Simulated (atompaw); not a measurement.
# Building the PAW (atompaw) potential for He (Z = 2) (PBE, scalar-relativistic).

He, PAW, made with atompaw 4.2.0.5 (PBE, scalar-relativistic). Core none, reference 1s2. Waves: 1s (bound): rc 0.50 bohr; 1s channel at 0.05 Ry: rc 0.50 bohr; 2p channel at -0.1 Ry: rc 0.50 bohr; 2p channel at 1.2 Ry: rc 0.50 bohr. Local part: troulliermartins scheme with l = 2 at 0 Ry, radius 0.50 bohr. Core correction: none. Augmentation charge: sinc compensation charge, radius 0.40 bohr; PAW radius 0.50 bohr; waves and projectors: custom rrkj gramschmidtortho.

All-electron outer shells of the reference configuration (PBE, scalar-relativistic, ld1.x):

```
shell  level (eV)  outermost node (bohr)  outermost maximum (bohr)
   1s      -15.76                      –                      0.56
```

Calculated quality:

- Cutoffs needed: 120 Ry and 180 Ry (the cutoffs (Ry, on a coarse ladder) from which the occupation-weighted sum of valence levels, in a spherical-Bessel basis at the reference potential, stays within 10 and 1 mRy of its value at 400 Ry)
- Ghost test: no extra level below or beside the all-electron valence levels (s, p, d, f tested) (spherical-Bessel basis up to 400 Ry, 20 bohr box)
- Lowest eigenvalue of the overlap operator: 0.99 (s channel)
- Overlap eigenvalues printed by atompaw (projector basis): 1.92, 15.8, 17.4, 909
- Share of each valence orbital outside the PAW sphere: 1s 76 %

Generation and tests took about 0.21 s on one core of a shared server CPU.
